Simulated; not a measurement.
C3H7Cl3OTi⁻, that is Ti(OiPr)Cl3 with one electron more. Total charge -1; doublet. Geometry r2SCAN-D4/def2-SVP, that of the neutral singlet; atoms count from 1.

Cartesian coordinates in Å:
```
Ti -2.076 -1.012 0.023
O -0.923 0.268 0.104
C 0.400 0.806 0.171
C 0.956 0.885 -1.239
C 1.229 -0.052 1.111
H 0.284 1.823 0.591
H 1.020 -0.123 -1.678
H 1.964 1.328 -1.225
H 0.311 1.506 -1.878
H 0.750 -0.122 2.099
H 1.337 -1.069 0.700
H 2.233 0.382 1.238
Cl -2.388 -1.766 2.061
Cl -1.157 -2.581 -1.209
Cl -3.940 -0.274 -0.870
```

Question: Estimate the Mulliken populations from the PBE0/def2-TZVPD orbitals of the program.

Answer: 
```csv
atom,charge (e),spin (α − β),d electrons
Ti1,1.20,0.99,2.35
O2,-0.49,-0.03,–
C3,0.78,0.00,–
C4,-0.88,0.00,–
C5,-0.87,0.00,–
H6,-0.06,0.00,–
H7,0.21,0.00,–
H8,0.25,0.00,–
H9,0.17,0.00,–
H10,0.19,0.00,–
H11,0.19,0.00,–
H12,0.25,0.00,–
Cl13,-0.63,0.02,–
Cl14,-0.62,0.01,–
Cl15,-0.66,0.01,–
```
Mulliken values depend strongly on the basis. With diffuse functions, as here, like atoms can get unlike values, and bond orders can come out too low or too high.

Question: Where does the spin sit?

Answer: Summed by element: Ti 0.99, O -0.03, C 0.00, H 0.00, Cl 0.04, of 1 unpaired in all. Largest on single atoms: Ti1 0.99, O2 -0.03, Cl13 0.02.

Question: And the Mayer bond orders between heavy atoms (over 0.3)?

Answer: Ti1–O2 0.78 (1.73 Å); Ti1–Cl13 0.80 (2.19 Å); Ti1–Cl14 0.77 (2.20 Å); Ti1–Cl15 0.74 (2.19 Å); O2–C3 0.58 (1.43 Å); C3–C4 0.80 (1.52 Å); C3–C5 0.79 (1.52 Å).
